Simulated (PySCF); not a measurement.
- geometry from GFN2-xTB
- shieldings: GIAO PBE0/pcSseg-1
- code: PySCF 2.14
- equivalent nuclei averaged, in vacuum, a single conformation, non-relativistic

δ = σ(ref) − σ, references computed at the same level: TMS for 1H and 13C. Acid and N–H amide carbonyl carbons lie up to 10 ppm further downfield in solution (hydrogen bonding). Shifts are as computed. Against solution values, carbons near 30 ppm lie about +3 ppm off and those near 130 ppm about +5 ppm. Of 1309 compounds with measured shifts, 239 miss one by over three times the rms of a fit or turn the order of signals round; such compounds aren't used in these exercises. OH and NH positions are gas-phase values without hydrogen bonding to other molecules.

Problem. Order these molecules by the shift of their most shielded carbon-bound hydrogen, lowest δ first.
A. C=C/C=N\[SiH2]N
B. N[SiH2]C(=O)NC[SiH3]
C. C=C1C[SiH2]O[SiH2][SiH2]1
D. C=C1CN[Si@H]1N
E. N[SiH2]O[Si@@H]1C=C[SiH2]N1

Solution. C (1.99 ppm, hydrogen on an allylic sp3 CH2 bonded to Si), B (2.52 ppm, hydrogen on an sp3 CH2 bonded to N and Si), D (4.00 ppm, hydrogen on an allylic sp3 CH2 bonded to N), A (5.94 ppm, hydrogen on a terminal =CH2 carbon), E (7.40 ppm, hydrogen on an alkene CH).

Problem. Order these molecules by the shift of their most deshielded carbon, lowest δ first.
A. N[SiH2]C(=O)NC[SiH3]
B. C=C1C[SiH2]O[SiH2][SiH2]1
C. N[SiH2]O[Si@@H]1C=C[SiH2]N1
D. C=C/C=N\[SiH2]N
E. C=C1CN[Si@H]1N

Solution. B (147.2 ppm, fully substituted alkene carbon), C (158.7 ppm, alkene CH), E (166.5 ppm, fully substituted alkene carbon), D (173.2 ppm, C=N carbon), A (187.2 ppm, carbonyl carbon).

Problem. How many 13C and 1H signals does each give (equivalence by symmetry and fast rotation, but not about amide C–N or C=N bonds)? `N[SiH2]O[Si@@H]1C=C[SiH2]N1`, `C=C1C[SiH2]O[SiH2][SiH2]1`, `N[SiH2]C(=O)NC[SiH3]`, `C=C1CN[Si@H]1N`, `C=C/C=N\[SiH2]N`

Solution. N[SiH2]O[Si@@H]1C=C[SiH2]N1: 2 C, 9 H; C=C1C[SiH2]O[SiH2][SiH2]1: 3 C, 6 H; N[SiH2]C(=O)NC[SiH3]: 2 C, 5 H; C=C1CN[Si@H]1N: 3 C, 7 H; C=C/C=N\[SiH2]N: 3 C, 6 H.

Run times: 5 timed runs behind this (PBE0/pcSseg-1 NMR shielding; inputs of 14 to 18 atoms) took 30 to 86 s of wall time each (median 38 s), on one thread of various Arm Neoverse and Intel Xeon processors. The hosts were shared, so the times are rough.
